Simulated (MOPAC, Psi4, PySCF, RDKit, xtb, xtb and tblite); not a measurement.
Two geometries of SMILES [GeH3][CH2]Cc1ccccc1, relaxed at GFN2-xTB with one dihedral held; other torsions can differ between them too.

Structure A

```
21

Ge    -2.5183     0.6894     0.7122
C     -1.9640     0.1626    -1.1091
C     -0.8397    -0.8694    -1.1172
C      0.4070    -0.4528    -0.3841
C      1.2009    -1.4256     0.2147
C      2.3715    -1.0875     0.8679
C      2.7744     0.2355     0.9293
C      1.9999     1.2112     0.3278
C      0.8292     0.8691    -0.3271
H     -2.7922    -0.5190     1.5488
H     -1.5118     1.5153     1.4410
H     -3.7859     1.4861     0.6588
H     -1.6799     1.0475    -1.6796
H     -2.8318    -0.2646    -1.6180
H     -0.5686    -1.0979    -2.1555
H     -1.2088    -1.7975    -0.6715
H      0.8924    -2.4613     0.1718
H      2.9705    -1.8582     1.3312
H      3.6867     0.5036     1.4413
H      2.3089     2.2459     0.3649
H      0.2491     1.6464    -0.8034
```

Structure B

```
21

Ge    -2.3844     0.6550     0.7287
C     -1.9158     0.1642    -1.1261
C     -0.8337    -0.9155    -1.1784
C      0.3935    -0.4985    -0.4193
C      0.8498    -1.2470     0.6577
C      1.9752    -0.8587     1.3639
C      2.6652     0.2828     0.9966
C      2.2271     1.0292    -0.0845
C      1.1034     0.6383    -0.7889
H     -2.7165    -0.5580     1.5378
H     -1.2842     1.3761     1.4335
H     -3.5881     1.5460     0.7554
H     -1.5811     1.0578    -1.6544
H     -2.8100    -0.1919    -1.6427
H     -0.5689    -1.1161    -2.2222
H     -1.2265    -1.8404    -0.7497
H      0.3156    -2.1411     0.9492
H      2.3140    -1.4498     2.2025
H      3.5420     0.5891     1.5478
H      2.7656     1.9177    -0.3815
H      0.7785     1.2193    -1.6407
```

Question: Which is lower in energy at the level Psi4 with B3LYP-D3(BJ)/def2-SVP // GFN2-xTB, and by how much?

Answer: B is lower, by 3.52 kJ/mol (dihedral C2–C3–C4–C5: 150° in A, 120° in B).

E(B) − E(A) in kJ/mol at the other levels, on the same two geometries: GFN2-xTB (xtb and tblite) -4.35; B3LYP/def2-SVP // GFN2-xTB (Psi4) -2.31; PBE/def2-SVP // GFN2-xTB (Psi4) -2.26; PBE-D3(BJ)/def2-SVP // GFN2-xTB (Psi4) -3.02; UFF // GFN2-xTB (RDKit) -9.59; PM7, restricted, heats of formation // GFN2-xTB (MOPAC) -4.39; PM6, restricted, heats of formation // GFN2-xTB (MOPAC) -3.49; GFN1-xTB // GFN2-xTB (xtb) -5.15; restricted B3LYP/6-31G*, spherical d, density fitting // GFN2-xTB (PySCF) -3.17; restricted LDA (SVWN5)/6-31G*, spherical d, density fitting // GFN2-xTB (PySCF) -2.38; restricted Hartree-Fock/6-31G*, spherical d, density fitting // GFN2-xTB (PySCF) -4.34; restricted B3LYP/3-21G, density fitting // GFN2-xTB (PySCF) -4.66.
